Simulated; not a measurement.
Reactions of CH$_{9}$BN$_{2}$Si, SMILES `NBC(N)[SiH3]`.

Calculated with an electronic-structure code (gas phase, PBE0-D4/def2-TZVP geometries, no zero-point term in ΔE). CBS: MP2 limit from def2 TZ/QZ plus the TZ coupled-cluster correction, frozen cores. This one scheme is used for every species. For Ge outer-core shells are correlated without core-valence functions, which leaves a few kJ/mol of doubt a bond. Scalar relativity is left out up to krypton. Each species was taken in one conformer, which may not be the lowest.

```
                                                                reaction  CCSD/CBS(def2) (kJ/mol)  MP2/CBS(def2) (kJ/mol)  CCSD(T)/CBS(def2) (kJ/mol)
                       `NBC(N)[SiH3]` + `N=CO` → `O/C=N/[SiH3]` + `NBCN`                      -48                     -47                         -45
               `NBC(N)[SiH3]` + `C=C1CC1F` → `C=C1CC1(F)[SiH3]` + `NBCN`                        5                       6                           6
               `NBC(N)[SiH3]` + `C[SiH2]Cl` → `NBC[SiH2]Cl` + `NC[SiH3]`                       -7                      -6                          -6
                 `NBC(N)[SiH3]` + dimethylamine → `CN(C)BN` + `NC[SiH3]`                      -93                     -94                         -92
                     `NBC(N)[SiH3]` + `NC(O)O` → `OC(O)N[SiH3]` + `NBCN`                      -39                     -36                         -36
                               `NBC(N)[SiH3]` + H–F → `NBF` + `NC[SiH3]`                     -129                    -121                        -124
                         `NBC(N)[SiH3]` + `OPS` → `OP([SiH3])S` + `NBCN`                       -7                      -5                          -7
`NBC(N)[SiH3]` + `[SiH3][NH][GeH3]` → `[SiH3][N]([SiH3])[GeH3]` + `NBCN`                      -61                     -61                         -59
                    `NBC(N)[SiH3]` + fluoromethane → `NBCF` + `NC[SiH3]`                       -2                       3                           0
                           `NBC(N)[SiH3]` + `CBN` → `CBNBN` + `NC[SiH3]`                      -72                     -69                         -69
```

Largest T1 diagnostic: 0.014, for `O/C=N/[SiH3]`.

Wall times of runs on species here (2 to 14 atoms): PBE0-D4/def2-TZVP relaxation (23 runs), 0.76 s to 2.6 min each; PBE0-D4/def2-TZVP vibrational analysis (19 runs), 1.2 s to 4.7 min each. They ran on 2 to 4 threads of various AMD EPYC, Arm Neoverse and Intel Xeon processors (where recorded). Some hosts were shared, and the program was a development build.
